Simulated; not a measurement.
Basis sets compared for Hg(CN)2 (HgC2N2). Total charge 0; singlet. Geometry B3LYP-D4/def2-SVP. The program on 4 threads of Intel Xeon Platinum 8259CL on a shared host; times are rough, and most runs start from earlier orbitals.

Cartesian coordinates in Å:
```
Hg 0.0017 0.0009 0.0009
C 0.9705 -0.0618 -1.7815
N 1.5213 -0.1014 -2.8032
C -0.9684 0.0629 1.7826
N -1.5252 0.0994 2.8012
```

In the def2 sets Hg takes a core potential; there is no spin–orbit coupling.

Binding counts from free atoms (Hg singlet, C triplet, N quartet) in the same basis, without a counterpoise term.

```json
{"level": "PBE-D4/def2-SVP", "functions": "88", "energy (Eh)": "-338.8300", "HOMO (eV)": "-8.45", "LUMO (eV)": "-2.76", "binding per atom (eV)": "4.59", "wall time": "0.65 s"}
{"level": "PBE0-D4/def2-SVP", "functions": "88", "energy (Eh)": "-338.7846", "HOMO (eV)": "-10.02", "LUMO (eV)": "-2.04", "binding per atom (eV)": "4.33", "wall time": "0.95 s"}
```

**Question.** Estimate the rows for PBE-D4/def2-TZVP (with forces), PBE0-D4/def2-TZVP.

**Answer.** 
```csv
level,functions,energy (Eh),HOMO (eV),LUMO (eV),binding per atom (eV),wall time
PBE-D4/def2-TZVP (with forces),167,-339.0574,-8.73,-3.13,4.60,1.4 s
PBE0-D4/def2-TZVP,167,-339.0107,-10.11,-2.36,4.34,1.6 s
```
